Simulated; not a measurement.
Input (CCSD(T)/aug-cc-pV(D+d)Z):
A basis named .json is the Basis Set Exchange file of that set.

Input:
```yaml
crystal:
  periodic: [false, false, false]
  atoms:
    - {symbol: Si, position_ang: [-0.00000000, -0.00000000, -1.07550838]}
    - {symbol: C, position_ang: [0.00000000, 0.00000000, 0.61639253]}
    - {symbol: C, position_ang: [0.00000000, 0.00000000, 1.89312701]}
basis:
  gaussian:
    orbitals: aug-cc-pV_D+d_Z.json
magnetization: {spin_polarized: false}
correlation: {method: ccsd_t, electrons: outside_noble_gas}
output: {forces: true}
```

End of the output:

```
integrals: 0.07 GiB planned
830 factors; integrals over basis functions are off by at most 3.5e-4 eV
mean field: 0.17 GiB planned
mean field evaluation 1: about -9915.2450 eV, gradient 3.3e1 eV
mean field evaluation 2: about -9915.2455 eV, gradient 3.3e1 eV
mean field evaluation 4: about -9918.8244 eV, gradient 3.8e0 eV
mean field evaluation 8: about -9918.8981 eV, gradient 2.8e-1 eV
mean field evaluation 16: about -9918.8850 eV, gradient 2.1e0 eV
mean field evaluation 32: about -9909.5872 eV, gradient 6.4e-2 eV
mean field evaluation 64: about -9909.2549 eV, gradient 9.4e0 eV
mean field -9918.89873671 eV, -364.5128053032 hartree, gradient 7.2e-7 eV, S^2 0.000000; 0 other end points of the search recorded, 0 dependent functions left out; unrestricted orbitals would lower it
7 core orbitals not correlated
reference -9918.89873671 eV, -364.5128053032 hartree; 6, 6 occupied and 65, 65 virtual orbitals, 830 factors
densities: 0.26 GiB planned
second order -8.54900188 eV of doubles, -0.00000000 eV of singles
coupled cluster: 0.21 GiB planned
cycle   1  -8.59935166 eV  change   -5.0e-2 eV  update   1.2e-1
cycle   2  -8.98839465 eV  change   -3.9e-1 eV  update   4.2e-2
cycle   3  -9.10738762 eV  change   -1.2e-1 eV  update   2.0e-2
cycle   4  -9.10034770 eV  change    7.0e-3 eV  update   3.9e-3
cycle   5  -9.10067783 eV  change   -3.3e-4 eV  update   1.7e-3
cycle   6  -9.10090642 eV  change   -2.3e-4 eV  update   6.1e-4
cycle   7  -9.10073452 eV  change    1.7e-4 eV  update   2.4e-4
cycle   8  -9.10074616 eV  change   -1.2e-5 eV  update   7.2e-5
cycle   9  -9.10075887 eV  change   -1.3e-5 eV  update   2.4e-5
cycle  10  -9.10075008 eV  change    8.8e-6 eV  update   9.8e-6
cycle  11  -9.10075160 eV  change   -1.5e-6 eV  update   3.6e-6
cycle  12  -9.10075316 eV  change   -1.6e-6 eV  update   1.2e-6
perturbative correction -0.63038489 eV, -0.0231662173 hartree
the calculation of the forces begins
Total energy: -9928.62987476 eV, -364.8704180302 hartree
Atom 0 at    -0.000000    -0.000000    -1.075508 Å, force    -0.000000     0.000000    -0.875646 eV/Å
Atom 1 at     0.000000     0.000000     0.616393 Å, force     0.000000    -0.000000    -1.687416 eV/Å
Atom 2 at     0.000000     0.000000     1.893127 Å, force     0.000000     0.000000     2.563062 eV/Å
Dipole moment:     0.000000     0.000000    -0.941804 e Å
```
